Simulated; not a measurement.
`C[S][Zn][Cl]` + `C[SeH]` → `C[Se]C` + `[SH][Zn][Cl]`  (substitution at a C–S bond)

Gas-phase electronic energies from the program, PBE0-D4/def2-TZVP geometries. CBS: MP2 limit from def2 TZ/QZ plus the TZ coupled-cluster correction, frozen cores. For Se outer-core shells are correlated without core-valence functions, which leaves a few kJ/mol of doubt a bond. Scalar relativity is left out up to krypton. Each species was taken in one conformer, which may not be the lowest.

`C[S][Zn][Cl]`:

Cartesian coordinates in Å:
```
C 0.383 0.898 -0.699
S 0.306 0.678 1.110
Zn -0.547 -1.288 1.290
Cl -1.378 -3.206 1.483
H 1.031 0.160 -1.170
H 0.812 1.887 -0.862
H -0.606 0.871 -1.153
```

`C[SeH]`:

Cartesian coordinates in Å:
```
C -0.272 -0.366 -0.300
Se 0.235 0.542 1.348
H -0.731 0.333 -0.996
H -1.004 -1.121 -0.013
H 0.590 -0.853 -0.749
H 1.182 1.465 0.710
```

`C[Se]C`:

```xyz
9

C     1.325    0.557   -0.209
Se    0.080   -0.603   -1.141
C    -1.324   -0.564    0.197
H     0.884    1.542   -0.057
H     2.207    0.652   -0.841
H     1.612    0.118    0.746
H    -0.961   -0.970    1.141
H    -1.686    0.454    0.338
H    -2.137   -1.187   -0.174
```

`[SH][Zn][Cl]`:

```xyz
4

S     0.197    0.914   -1.322
Zn    0.242   -0.038    0.608
Cl    0.306   -0.947    2.495
H    -0.744    0.071   -1.782
```

```
             level  ΔE (kcal/mol)
CCSD(T)/def2-TZVPP           -6.9
     HF/def2-QZVPP           -6.1
     MP2/CBS(def2)           -6.8
    CCSD/CBS(def2)           -6.4
```

(1) What does CCSD(T)/CBS give? (Best estimate.)

(2) What do rigid-rotor, harmonic-oscillator terms from PBE0-D4/def2-TZVP frequencies (298.15 K, 1 bar) make of the CCSD(T)/CBS value? (An estimate is asked.)

Largest T1 diagnostic among the species: 0.014.

Answers

(1) The calculation gave: -6.4 kcal/mol. The listed levels differ from it by -0.5, 0.3, -0.4, 0.0 kcal/mol.

(2) The program gave: ΔZPE = -0.2 kcal/mol, ΔH = -6.6 kcal/mol, ΔS = -11 J/(mol·K), ΔG = -5.9 kcal/mol.

At CCSD(T), def2-SVP lies +1.8 kcal/mol from the extrapolated value and def2-TZVPP −0.5 kcal/mol. Leaving LDA and LC-ωPBE aside and taking each functional with its dispersion term where it has one, the values, not all of them listed here, spread over 1.2 kcal/mol, from PBE-QIDH to BLYP-D4. In def2-TZVPP, CCSD(T) changes the Hartree–Fock value by −0.8 kcal/mol (the triples alone add +0.0 kcal/mol) and MP2 changes it by −1.2 kcal/mol.

CCSD(T)/CBS has its own doubt, a few kJ/mol and more with outer-core shells, so smaller differences from it don't rank the levels.

Wall-clock times of runs on species here (4 to 9 atoms): BLYP-D4/def2-TZVPP single point (4 runs), 0.85 to 1.4 s each on 2 to 4 threads; LC-wPBE/def2-TZVPP single point (2 runs), 1 to 1.7 s each on 4 threads; CCSD(T)/def2-SVP single point (2 runs), 1.3 to 3.3 s each on 2 threads; PBE0-D4/def2-TZVP relaxation (4 runs), 7 to 20 s each on 2 to 4 threads; CCSD(T)/def2-TZVPP single point (2 runs), 17 to 27 s each on 2 threads; PBE0-D4/def2-TZVP vibrational analysis (4 runs), 20 to 72 s each on 2 to 4 threads. They ran on Arm Neoverse V2 or Intel Xeon 6975P-C (where recorded). Some hosts were shared, so the times are rough. The program was a development build.
